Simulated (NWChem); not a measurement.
AlNH₆O; SMILES of its parts N.[OH][AlH2]

```xyz
9

Al    -0.7077     0.2663     0.0000
H     -1.5209     0.1684     1.3927
H     -1.5209     0.1684    -1.3927
O      0.8045     1.1803     0.0000
H      0.8350     2.1484     0.0000
N      0.4213    -1.4616     0.0000
H      0.3264    -2.0559    -0.8340
H      0.3264    -2.0559     0.8340
H      1.3684    -1.0465     0.0000
```
Atoms are numbered in this order, from 1.

All runs: NWChem. Medium grid unless said otherwise, to which SCAN and Minnesota functionals are sensitive. The geometry was optimised at PBE-D3(BJ)/def2-SVP. B3LYP is NWChem's, with the RPA form of VWN correlation. Total energies of different functionals are on different scales.

```tsv
level	energy (Ha)	highest occupied level (eV)	orbital gap (eV)	dipole (D)
B3LYP/def2-SVP	-375.9341	-6.59	6.80	4.01
PBE/def2-SVP	-375.6065	-5.38	5.06	4.05
B3PW91/def2-SVP	-375.8314	-6.60	7.09	4.04
HCTH/407/def2-SVP	-375.9163	-5.58	5.06	4.00
TPSS/def2-SVP	-375.9447	-5.61	5.53	4.08
revPBE/def2-SVP	-375.8052	-5.36	5.10	4.05
MN15/def2-SVP	-375.6251	-7.46	8.77	4.09
LRC-wPBEh/def2-SVP	-375.6690	-8.68	10.91	4.04
MN15-L/def2-SVP	-375.6745	-6.02	6.14	4.12
PW91/def2-SVP	-375.8340	-5.44	4.98	4.04
BHandHLYP/def2-SVP	-375.8356	-8.14	9.40	3.98
```
